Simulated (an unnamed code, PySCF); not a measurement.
Process, species as SMILES: [O-][S+]=O (SO2) [sulfur dioxide] + H+ → [O-][S+]=[OH+]
Structures are relaxed separately at B3LYP-D3(BJ)/def2-TZVP in the unnamed code. Unstable Hartree-Fock reference: O=[S+][O-] (SO2), [O-][S+]=[OH+].

Wanted: proton affinity (electronic energy difference), positive where the reaction releases energy, in kcal/mol. Correlated levels leave the core frozen unless marked. Spin-orbit coupling is left out. Non-relativistic. CBS(X,Y): correlation extrapolated as X^-3; Hartree-Fock from the larger set.

| level | program | proton affinity (kcal/mol) | minus last row |
|---|---|---|---|
| BLYP-D3(BJ)/def2-TZVPD | unnamed code + dftd3 | 158.2 | 0.9 |
| r2SCAN0-D4/def2-TZVPD | unnamed code + dftd4 | 157.6 | 0.3 |
| M06-2X/def2-TZVPD | PySCF | 157.5 | 0.2 |
| CAM-B3LYP-D3(BJ)/def2-TZVPD | unnamed code + dftd3 | 156.4 | -0.9 |
| wB97X-V/def2-TZVPD | unnamed code | 158.4 | 1.1 |
| MP2/cc-pVTZ | unnamed code | 159.9 | 2.6 |
| SCS-MP2/cc-pVTZ | unnamed code | 162.4 | 5.1 |
| SCS-MP2/cc-pwCVTZ | unnamed code | 159.8 | 2.5 |
| CCSD(T)/cc-pwCVTZ | unnamed code | 160.9 | 3.6 |
| CCSD(T)/CBS(cc-pV(T+d)Z,cc-pV(Q+d)Z) | unnamed code | 157.3 | 0.0 |
